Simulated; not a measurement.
Reactions of C₂H₇FOSi (`CC[SiH](O)F`).

Isolated molecules relaxed with PBE0-D4/def2-TZVP; ΔE leaves out vibrations. CCSD(T)/CBS is the MP2 limit (def2-TZVPP, def2-QZVPP) plus CCSD(T) − MP2 in def2-TZVPP, frozen cores. This one scheme is used for every species. Functionals use def2-TZVPP. For Ga, Ge outer-core shells are correlated without core-valence functions, which leaves a few kJ/mol of doubt a bond. Scalar relativity is left out up to krypton. Each species was taken in one conformer, which may not be the lowest.

| reaction | r2SCAN-D4 (eV) | MP2/CBS(def2) (eV) | CCSD(T)/CBS(def2) (eV) |
| --- | --- | --- | --- |
| `CC[SiH](O)F` + `N[SiH3]` → `O[SiH](F)N[SiH3]` + `CC` | -0.89 | -0.91 | -0.90 |
| `CC[SiH](O)F` + CH₃OH → `CO[SiH](O)F` + `CC` | -1.29 | -1.28 | -1.27 |
| `CC[SiH](O)F` + CH₄ → `CC[SiH](C)F` + H₂O | 1.19 | 1.15 | 1.14 |
| `CC[SiH](O)F` + `CN[SiH2]O` → `CN([SiH2]O)[SiH](O)F` + `CC` | -0.86 | -0.87 | -0.85 |
| `CC[SiH](O)F` + `CN[SiH2]Cl` → `CN([SiH2]Cl)[SiH](O)F` + `CC` | -0.77 | -0.81 | -0.79 |
| `CC[SiH](O)F` → `CO[SiH](C)F` | 0.38 | 0.48 | 0.43 |
| `CC[SiH](O)F` + `C[CH2][GeH3]` → `C[CH2][GeH2][CH3]` + `C[SiH](O)F` | -0.45 | -0.49 | -0.45 |
| `CC[SiH](O)F` + `[NH2][GeH]1[BH][O]1` → `[CH3][Ge]1([NH2])[BH][O]1` + `C[SiH](O)F` | -0.54 | -0.59 | -0.55 |
| `CC[SiH](O)F` + `[Cl][GaH][Cl]` → `C[CH2][Ga]([Cl])[Cl]` + `O[SiH2]F` | 0.10 | -0.03 | 0.01 |
| `CC[SiH](O)F` + `N[Si](O)(F)F` → `O[SiH](F)N[Si](O)(F)F` + `CC` | -0.90 | -0.88 | -0.88 |

Largest T1 diagnostic: 0.016, for `[NH2][GeH]1[BH][O]1`.

Wall-clock times of runs on species here (3 to 15 atoms): PBE0-D4/def2-TZVPP single point (24 runs), 0.2 to 7.5 s each on 2 to 4 threads, plus one NVIDIA H100 GPU for 3 of the runs; PBE0-D4/def2-TZVP vibrational analysis (19 runs), 0.8 s to 3.9 min each on 2 to 4 threads. They ran on various AMD EPYC, Arm Neoverse and Intel Xeon processors (where recorded). Some hosts and some GPUs were shared with other jobs. The program was a development build.
